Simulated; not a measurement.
A structure relaxed at PBE0-D4/def2-SVP, charge 0, singlet:

```xyz
7

Si    2.5439    0.7551   -1.5457
Si    0.1319   -1.1191    1.2149
Si   -1.9395   -1.3036    1.9915
Si   -1.6805    0.2028    0.2358
Si    1.9822   -0.6275    0.1561
Si    0.3273    0.7817   -0.9650
C    -1.3652    1.3105   -1.0877
```

Q: Give its formula and point group.

A: Si₆C. Point group Cs (tolerance 0.1 Å).

Q: Summarise the bond lengths by kind (pairs closer than 1.2 times the sum of covalent radii, bridged metal pairs left out).

A: 8 × Si–Si 2.19 to 2.45 Å; 2 × C–Si 1.75 to 1.78 Å.

The restricted singlet is unstable towards broken spin symmetry in Hartree–Fock (as tested in another run); at PBE0-D4/def2-SVP this wasn't settled. Another isomer (singlet) lies 2.75 eV lower at PBE0-D4/def2-TZVP; other spin states weren't run for this one.

The PBE0-D4/def2-SVP relaxation behind this (7 atoms in its input) needed 22 s (wall time) on 4 threads of Intel Xeon Platinum 8375C. The host was shared, and the program was a development build.
